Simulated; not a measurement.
# One elementary step

Start structure (CH$_{9}$NOSi, closed shell), relaxed at PBE0-D4/def2-TZVP:

Si1  (-0.867, -0.051, 1.444)
N2  (-0.135, -0.579, -0.035)
C3  (-0.639, -0.104, -1.316)
H4  (-0.724, 1.427, 1.512)
H5  (-0.141, -0.708, 2.558)
H6  (-2.321, -0.368, 1.556)
H7  (1.708, 0.114, -0.153)
O8  (2.615, 0.385, -0.381)
H9  (0.125, -1.555, -0.065)
H10  (-0.816, 0.973, -1.258)
H11  (-1.579, -0.581, -1.619)
H12  (0.104, -0.267, -2.100)
H13  (2.670, 1.312, -0.143)
(Å)

The step: CH₇NSi ([CH3][NH][SiH3]) + H₂O → SiH₄O ([OH][SiH3]) + CH₅N ([CH3][NH2]); bonds formed: Si1–O8, N2–H7; bonds broken: Si1–N2, H7–O8. Basis: def2-TZVPP and def2-QZVPP; cores frozen in the correlated methods. Extrapolation: Hartree–Fock as exp(−7.88 √X), correlation as X^−2.97. Energies below are by CCSD(T) at an estimated basis limit (MP2 extrapolated from triple and quadruple zeta, plus CCSD(T) − MP2 in triple zeta).

(1) What are the electronic barrier and the energy of the step, from the start structure to the end structure? (Judge from chemistry; the value comes from the calculation.)

The T1 diagnostic stays at or below 0.011.

Answers

(1) By the calculation: Barrier 102.9 kJ/mol; step energy -37.7 kJ/mol (downhill); reverse barrier, their difference, 140.6 kJ/mol. Barrier and step energy count from the start structure, the reverse barrier from the end structure.

The saddle point: One imaginary mode of 1075i cm⁻¹.
```csv
pair,start (Å),saddle (Å),end (Å)
Si1–O8,3.95,2.06,1.68
N2–H7,1.97,1.23,1.01
Si1–N2,1.73,1.87,2.25
H7–O8,0.97,1.26,2.57
```

Zero-point energy (harmonic, PBE0-D4): ZPE is 271.9 kJ/mol at the start and 267.6 kJ/mol at the saddle, so the barrier goes from 102.9 to 98.6 kJ/mol.

The step is the kind of ligand exchange by which a precursor binds to a hydroxyl group, or is hydrolysed, in atomic layer deposition of oxides.

Labels in which every atom is bracketed show which atoms are joined, not bond orders.

For scale, one of the runs: CCSD(T)/def2-TZVPP, 261 basis functions, launched by `dft run in.yaml --threads 4 --pin off --events-out ev --progress --plain --max-ram 9574MiB`. Time: 3.1 min of wall clock on 4 CPU threads of an Intel Xeon; the host was shared. Peak host memory: 6.3 GiB.
